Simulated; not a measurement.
Reactions of C$_{6}$H$_{8}$, SMILES `C=C(C)C#CC`.

Calculated with an electronic-structure code (gas phase, PBE0-D4/def2-TZVP geometries, no zero-point term in ΔE). CBS: MP2 limit from def2 TZ/QZ plus the TZ coupled-cluster correction, frozen cores. This one scheme is used for every species, atoms too. Functionals use def2-TZVPP. No spin–orbit coupling; open shells (•) take unrestricted orbitals. Spin–orbit coupling would lower the free atoms: a little for C. Bonds to Ge are less sure, by a few kJ/mol each and by 10 to 20 or more in all where they break to atoms, as the def2 sets lack core-valence functions. Scalar relativity is left out up to krypton. One conformer a species, not always the lowest.

```
                                                                  reaction  CCSD(T)/CBS(def2) (kcal/mol)
`C=C(C)C#CC` + `[OH][Al]1[CH2][NH]1` → `C[O][Al]1[CH2][NH]1` + `C#CC(=C)C`                             ?
                                                `C=C(C)C#CC` → 6 C• + 8 H•                        1447.1
               `C=C(C)C#CC` + `[NH2][GeH3]` → `CC#[C][GeH2][NH2]` + `C=CC`                          -7.7
                                                 `C=C(C)C#CC` → `C=CCC#CC`                           5.5
                                               `C=C(C)C#CC` → `CC1C=CC=C1`                         -25.7
                                               `C=C(C)C#CC` → `C=C1C=CCC1`                         -25.8
                                      `C=C(C)C#CC` → `C1=C[C@H]2C[C@H]2C1`                         -15.5
                                       `C=C(C)C#CC` + H₂ → `C=CC` + `C#CC`                             ?
```

Question: Fill in the missing values. (Best estimate.)

Answer: the program gave: `C=C(C)C#CC` + `[OH][Al]1[CH2][NH]1` → `C[O][Al]1[CH2][NH]1` + `C#CC(=C)C`: +19.8 kcal/mol; `C=C(C)C#CC` + H₂ → `C=CC` + `C#CC`: -5.8 kcal/mol.

Largest T1 diagnostic: 0.013, for `[OH][Al]1[CH2][NH]1`.

Wall-clock times of runs on species here (2 to 14 atoms): PBE0-D4/def2-TZVPP single point (13 runs), 0.05 to 9.5 s each; PBE0-D4/def2-TZVP relaxation (13 runs), 0.15 s to 2.1 min each; PBE0-D4/def2-TZVP vibrational analysis (9 runs), 0.15 s to 8.7 min each; CCSD(T)/def2-TZVPP single point (13 runs), 0.1 s to 24 min each. They ran on 2 to 4 threads of various AMD EPYC, Arm Neoverse and Intel Xeon processors (where recorded). Some hosts were shared, and the program was a development build.
